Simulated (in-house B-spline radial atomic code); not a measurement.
# Ionising Pu42+ with different functionals

Computed with a radial B-spline atomic code at the basis-set limit: scalar-relativistic (spin-free X2C) Hamiltonian, Fermi nucleus of rms radius 5.8948 fm, spin-polarised at highest spin, spherical fractional occupations for the functionals, the average over the highest-spin determinants for Hartree-Fock. The ionisation energy is the difference of two self-consistent energies, [Kr] 4d10 4f6 → [Kr] 4d10 4f5, without Breit or QED terms; ε is the level of the shell that loses the electron (its least bound occupied spin orbital). There is no spin-orbit coupling in this Hamiltonian.

Hybrids are left out here: with spherical fractional occupations of an open shell their exact exchange keeps a self-interaction that integer-occupation calculations don't have.

```csv
method,rung,ΔSCF (eV),-ε(4f) (eV)
Hartree-Fock,Hartree-Fock,?,?
LDA PW92,LDA,2011.0,1974.1
TPSS,meta-GGA,?,?
r2SCAN,meta-GGA,2012.7,1976.1
```

(1) What does Hartree-Fock give?

(2) What does TPSS give?

(3) How do they compare with the NIST value?

Answers

(1) ΔSCF 2012.7 eV, and -ε(4f) = 2015.7 eV.

(2) ΔSCF 2010.5 eV, and -ε(4f) = 1973.7 eV.

(3) NIST lists 1990 eV ± 100 (tabulated theory, ground level to ground level). Errors run from +20.5 to +22.7 eV; all lie within about twice that uncertainty, so the table can't rank the methods. Hartree-Fock also lacks correlation.

Run times: 4 timed runs behind this took 0.34 to 0.67 s of wall time each, on one thread (processor not recorded).
